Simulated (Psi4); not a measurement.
Sb (SMILES [Sb-]), charge -1, triplet (all electrons, no relativity) (a gas-phase anion, which may not be bound at this level).

Input for Psi4:
```
memory 2 GB

molecule {
-1 3
Sb    0.00000000    0.00000000    0.00000000
}

set {
  basis 3-21g
  reference uks
  scf_type pk
}

energy('wb97x')
print_variables()
```

Task: Estimate the total energy that WB97X/3-21G run with Psi4 1.11 returns for this input.

Result: -6288.7749 Eh

Task: Give the <S^2> at the level WB97X/3-21G.

Result: 2.001

A gas-phase anion may not be bound at this level; its values then depend on the basis.

These values belong to the state on which the SCF converged, which isn't shown to be the lowest.
